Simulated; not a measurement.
Reactions of FH$_{3}$SiTe, SMILES `F[SiH2][TeH]`.

Gas-phase electronic energies from the program, PBE0-D4/def2-TZVP geometries. CBS: MP2 limit from def2 TZ/QZ plus the TZ coupled-cluster correction, frozen cores. This one scheme is used for every species. Functionals use def2-TZVPP. Elements past krypton have def2 core potentials. For Li, Te outer-core shells are correlated without core-valence functions, which leaves a few kJ/mol of doubt a bond. Each species was taken in one conformer, which may not be the lowest.

```
                                                                   reaction  HF/CBS(def2) (kJ/mol)  ωB97X-V (kJ/mol)
              `F[SiH2][TeH]` + `FCNC[SiH3]` → `F[SiH2]NC[SiH3]` + `FC[TeH]`                     22                19
                   `F[SiH2][TeH]` + `[Li][OH]` → `O[SiH](F)[TeH]` + `[LiH]`                     19                31
                `F[SiH2][TeH]` + `C=NC(F)OC` → `COC(F)[TeH]` + `C=N[SiH2]F`                     38                36
                    `F[SiH2][TeH]` + `BNCOC=C` → `BNC[TeH]` + `C=CO[SiH2]F`                    -67               -55
                        `F[SiH2][TeH]` + `C=NCF` → `C=N[SiH2][TeH]` + `FCF`                    112               110
                  `F[SiH2][TeH]` + `OCC1=CB1` → `OC[SiH2][TeH]` + `FC1=CB1`                    233               209
        `F[SiH2][TeH]` + `N[SiH2]C(=O)O` → `O=C(O)[TeH]` + `N[SiH2][SiH2]F`                    102                88
`F[SiH2][TeH]` + `[CH3][AlH][CH2]CCl` → `C[SiH2][TeH]` + `[F][AlH][CH2]CCl`                    -63               -65
          `F[SiH2][TeH]` + `CB(N)C[SiH3]` → `F[SiH2]C[SiH3]` + `CB(N)[TeH]`                      9                10
                                `F[SiH2][TeH]` + H₂O → `O[SiH2][TeH]` + H–F                     47                41
```

Q: Give the CCSD(T)/CBS values in the same order. (An estimate is asked.)

A: The calculation gave: 13, 40, 31, -68, 113, 218, 91, -67, 7, 39 kJ/mol.

Largest T1 diagnostic: 0.015, for `O=C(O)[TeH]`.

Wall-clock times of runs on species here (2 to 15 atoms): PBE0-D4/def2-TZVPP single point (31 runs), 0.15 to 4.5 s each; wB97X-V/def2-TZVPP single point (31 runs), 0.4 to 12 s each; PBE0-D4/def2-TZVP relaxation (31 runs), 0.46 to 70 s each; PBE0-D4/def2-TZVP vibrational analysis (20 runs), 0.8 s to 6.8 min each; CCSD(T)/def2-TZVPP single point (31 runs), 0.25 s to 7.6 min each. They ran on 2 to 4 threads of various AMD EPYC, Arm Neoverse and Intel Xeon processors (where recorded). Some hosts were shared, so the times are rough. The program was a development build.
